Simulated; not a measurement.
Values are calculated unless marked as measured or tabulated.
Q: Species: Es5+. Configuration: [Rn] 5f8. Code: a radial shooting solver on a logarithmic mesh with Libxc functionals. Model: scalar-relativistic Kohn-Sham, BLYP, spin-polarised, spherical densities, finite nucleus; open shells are filled with parallel spins first (spin-orbit coupling, left out, can overturn this in heavy ions); Fermi nuclear charge, rms radius 5.85 fm (estimated from 0.836 A^(1/3) + 0.57 fm). Some entries of the table are withheld. Estimate them.

| orbital | occ. | eigenvalue (eV) | <r^2> (bohr^2) | <1/r> (bohr^-1) |
|---|---|---|---|---|
| 1s down | 1 | -139064.9 | 0.0002114 | 140.8 |
| 1s up | 1 | -139064.9 | 0.0002114 | 140.8 |
| 2s up | 1 | -26817.99 | 0.003125 | 33.26 |
| 2s down | 1 | -26817.96 | 0.003125 | 33.26 |
| 2p up | 3 | -21673.14 | 0.002916 | 26.56 |
| 2p down | 3 | -21673.10 | 0.002916 | 26.56 |
| 3s up | 1 | -6977.671 | 0.02005 | 12.16 |
| 3s down | 1 | -6976.728 | 0.02005 | 12.17 |
| 3p up | 3 | -5573.233 | 0.02219 | 10.31 |
| 3p down | 3 | -5572.230 | 0.02218 | 10.31 |
| 3d up | 5 | -4487.985 | 0.01861 | 9.474 |
| 3d down | 5 | -4487.191 | 0.01860 | 9.475 |
| 4s up | 1 | -1900.523 | 0.09106 | 5.333 |
| 4s down | 1 | -1899.921 | 0.09107 | 5.331 |
| 4p up | 3 | -1442.983 | 0.1086 | 4.594 |
| 4p down | 3 | -1442.483 | 0.1086 | 4.593 |
| 4d up | 5 | -1029.766 | 0.1175 | 4.144 |
| 4d down | 5 | -1029.204 | 0.1174 | 4.144 |
| 4f up | 7 | -609.3985 | 0.1117 | 3.806 |
| 4f down | 7 | -608.4993 | 0.1116 | 3.806 |
| 5s up | 1 | -487.5154 | 0.3729 | 2.462 |
| 5s down | 1 | -484.6586 | 0.3713 | 2.470 |
| 5p up | 3 | -341.1185 | 0.4792 | 2.099 |
| 5p down | 3 | -337.5108 | 0.4771 | 2.106 |
| 5d up | 5 | -199.8446 | 0.6408 | 1.770 |
| 5d down | 5 | -195.7378 | 0.6394 | 1.775 |
| 6s up | 1 | -120.3021 | 1.669 | 1.088 |
| 6s down | 1 | -117.0080 | 1.698 | 1.077 |
| 6p up | 3 | -82.5058 | 2.446 | 0.8772 |
| 6p down | 3 | -80.1762 | 2.512 | 0.8627 |
| 5f up | 7 | -69.3265 | (1) | 1.287 |
| 5f down | 1 | -65.3752 | (2) | 1.275 |

A: 
(1) 5f up <r^2> (bohr^2): 1.206
(2) 5f down <r^2> (bohr^2): 1.247

The run behind this took 0.36 s on one thread (processor not recorded).
